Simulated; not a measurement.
Bonds to the group Y in Y-SnCl3. Isolated molecules, 0 K electronic values unless said otherwise. Each species was relaxed from one start; no search for lower structures was made at this level. In the def2 sets, heavy atoms carry core potentials. Strings in code marks are SMILES.

Level of theory: the program with PBE-D3(BJ)/def2-TZVP // PBE0-D3(BJ)/def2-SVP.

```tsv
species	dipole moment (D)	HOMO (eV)	HOMO–LUMO gap (eV)
group removed as a radical	1.93	–	–
Y = methyl (`[CH3][Sn]([Cl])([Cl])[Cl]`)	3.41	-7.74	4.59
Y = ethyl	[?]	-7.51	[?]
Y = isopropyl	4.17	-7.25	4.19
Y = allyl (`C=C[CH2][Sn]([Cl])([Cl])[Cl]` (C–C–C–Sn torsion 99°))	–	-6.73	3.44
Y = phenyl (`c1c[c](ccc1)[Sn]([Cl])([Cl])[Cl]`)	[?]	-7.10	[?]
Y = 2,2,2-trifluoroethyl (`FC(F)(F)[CH2][Sn]([Cl])([Cl])[Cl]`)	2.27	-7.99	4.48
Y = but-3-enyl (`C=CC[CH2][Sn]([Cl])([Cl])[Cl]` (C–C–C–C torsion -116°, C–C–C–Sn torsion 180°))	–	[?]	3.72
```

Q: Complete the blanks.

A: 
- Y = ethyl, dipole moment (D): 3.87
- Y = ethyl, HOMO–LUMO gap (eV): 4.42
- Y = phenyl (`c1c[c](ccc1)[Sn]([Cl])([Cl])[Cl]`), dipole moment (D): 4.45
- Y = phenyl (`c1c[c](ccc1)[Sn]([Cl])([Cl])[Cl]`), HOMO–LUMO gap (eV): 4.00
- Y = but-3-enyl (`C=CC[CH2][Sn]([Cl])([Cl])[Cl]` (C–C–C–C torsion -116°, C–C–C–Sn torsion 180°)), HOMO (eV): -6.86
